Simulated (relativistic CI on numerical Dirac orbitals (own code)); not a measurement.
**Mc XLIII: q coefficients and field-shift factors**

Computed by Dirac-Coulomb-Breit CI, separate exchange-only KLI orbitals for each configuration, derivatives by finite differences, unscaled Slater integrals, QED left out (own radial code, finite nucleus).

Configuration list (outside the closed core [Kr] 4d10 4f14): 5s2 5p6 5d5, 5s2 5p6 5d4 5f, 5s2 5p4 5d7, 5s2 5p6 5d4 6s, 5s 5p6 5d6, 5s2 5p6 5d3 6s2, 5p6 5d7, 5p6 5d5 6s2. Levels of other configurations are missing.

With x = (α/α₀)² − 1 an excitation energy changes as ω = ω₀ + qx; K = 2q/ω₀ is the relative enhancement. Terms are leading LS components, so labels can repeat. The field-shift factor is F = δν/δ⟨r²⟩ for the transition from the lowest level.

Lowest level 5s2 5p6 5d5 2D_5/2.

```
              Level  ω₀ (cm⁻¹)  q (cm⁻¹)     K  F (GHz/fm²)
 5s2 5p6 5d5 6S_5/2     335484    381100  2.27          188
 5s2 5p6 5d5 4G_7/2     369730    378600  2.05          188
 5s2 5p6 5d5 4D_3/2     372281    380100  2.04          185
5s2 5p6 5d5 2H_11/2     379070    376600  1.99          193
 5s2 5p6 5d5 2G_9/2     392448    379500  1.93          191
 5s2 5p6 5d5 2D_5/2     401450    381200   1.9          194
 5s2 5p6 5d5 2S_1/2     413229    387900  1.88          193
 5s2 5p6 5d5 2F_7/2     413460    380100  1.84          188
 5s2 5p6 5d5 2D_3/2     463411    387300  1.67          202
 5s2 5p6 5d5 6S_5/2     699072    759700  2.17          369
 5s2 5p6 5d5 4D_7/2     727733    760700  2.09          372
5s2 5p6 5d5 4G_11/2     734235    758100  2.07          378
 5s2 5p6 5d5 4G_9/2     737301    759300  2.06          374
 5s2 5p6 5d5 4D_1/2     745372    761400  2.04          377
 5s2 5p6 5d5 4P_3/2     749853    761900  2.03          375
5s2 5p6 5d5 2I_13/2     753382    756600  2.01          383
 5s2 5p6 5d5 2F_5/2     754589    760000  2.01          378
 5s2 5p6 5d5 2H_9/2     773063    760700  1.97          378
 5s2 5p6 5d5 2G_7/2     779656    759000  1.95          382
 5s2 5p6 5d5 4F_5/2     780542    760800  1.95          380
 5s2 5p6 5d5 2D_3/2     782375    759300  1.94          372
 5s2 5p6 5d5 4P_1/2     798577    761600  1.91          376
 5s2 5p6 5d5 2G_7/2     802942    760200  1.89          383
```

At this charge energies of transitions that change n are usually good to better than 1 %, and those within a shell (Δn = 0) to a few per cent.
